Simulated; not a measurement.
Reaction (ligand exchange at the Si–O bond): `B[SiH]([SiH3])O[SiH3]` + `CNCS` → `CNCS[SiH3]` + `B[SiH](O)[SiH3]`

Computed with an electronic-structure code on PBE0-D4/def2-TZVP structures; ΔE is electronic, products minus reactants. CBS: MP2 limit from def2 TZ/QZ plus the TZ coupled-cluster correction, frozen cores. DFT in def2-TZVPP. B3LYP here is the variant with VWN-RPA as its local correlation; programs differ in this. Each species was taken in one conformer, which may not be the lowest.

| level | ΔE (kcal/mol) | difference from CCSD(T)/CBS |
| --- | --- | --- |
| r2SCAN-D4 | 6.4 | -2.6 |
| PBE0-D4 | 5.9 | -3.1 |
| B3LYP-D4 | 9.1 | 0.1 |
| B2PLYP | 9.5 | 0.5 |
| PBE | 4.0 | -5.0 |
| SCS-MP2/def2-TZVPP | 10.7 | 1.7 |
| CCSD/def2-TZVPP | 10.9 | 1.9 |
| HF/def2-QZVPP | 15.7 | 6.7 |
| HF/CBS(def2) | 15.7 | 6.7 |
| MP2/CBS(def2) | 8.2 | -0.8 |
| CCSD(T)/CBS | 9.0 | 0 |

Largest T1 diagnostic among the species: 0.014.

In def2-TZVPP, CCSD(T) changes the Hartree–Fock value by −5.4 kcal/mol (the triples alone add −1.3 kcal/mol) and MP2 changes it by −6.3 kcal/mol. From PBE to PBE0 (25 % exact exchange), in def2-TZVPP and without D4, ΔE moves by +2.0 kcal/mol.

CCSD(T)/CBS has its own doubt, a few kJ/mol and more with outer-core shells, so smaller differences from it don't rank the levels.

Wall-clock times of runs on species here (11 to 14 atoms): PBE0-D4/def2-TZVPP single point (4 runs), 3 to 5.5 s each; CCSD(T)/def2-TZVPP single point (4 runs), 4.9 to 11 min each. They ran on 2 to 4 threads of various AMD EPYC, Arm Neoverse and Intel Xeon processors. The hosts were shared with other jobs. The program was a development build.
